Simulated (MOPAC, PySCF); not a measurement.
C$_{2}$H$_{3}$ClSi, SMILES `C=C[Si]Cl` (lower singlet; C–C–Si–Cl torsion 179°), neutral singlet in the gas phase. This singlet lies 1.59 eV below the relaxed triplet at the level B3LYP/cc-pVTZ // PBE0-D3(BJ)/def2-TZVP (unnamed code).

Z-matrix (Å, degrees):
```
C
C 1 1.3377
H 2 1.0872 1 123.31
H 1 1.0879 2 119.69 3 -0.19
H 2 1.0896 3 115.73 1 180.00
Si 1 1.8678 4 125.21 2 -179.79
Cl 6 2.0921 1 99.51 4 0.44
```
Charge 0, multiplicity 1.

All levels are single points at this geometry (PBE0-D3(BJ)/def2-TZVP); Pople sets use spherical d functions. Orbital energies aren't observables, and empty levels follow the basis.

```tsv
level	HOMO (eV)	LUMO (eV)	gap (eV)	dipole (D)	vertical IE, Delta-SCF (eV)
PBE0-D3(BJ)/def2-TZVP in PySCF	-6.76	-2.66	4.10	2.42	–
B3LYP/3-21G in PySCF	-6.59	-2.96	3.64	3.40	–
B3LYP/6-311+G** in PySCF	-6.70	-2.96	3.74	2.65	–
B3LYP/6-31G* in PySCF	-6.51	-2.74	3.77	2.81	8.84
B3LYP/LANL2DZ in PySCF	-6.64	-3.07	3.57	3.13	–
BP86/6-31G* in PySCF	-5.70	-3.49	2.21	2.74	–
PBE/6-31G* in PySCF	-5.59	-3.40	2.19	2.74	8.63
HF/3-21G in PySCF	-9.40	0.32	9.72	4.06	–
HF/6-31G* in PySCF	-9.24	0.61	9.85	3.20	8.16
HF/STO-3G in PySCF	-7.15	4.48	11.62	3.37	–
AM1 in MOPAC	-8.16	-1.37	6.79	2.48	–
PM3 in MOPAC	-8.44	-2.07	6.37	2.83	–
PM7 in MOPAC	-10.08	-1.25	8.83	3.33	–
```
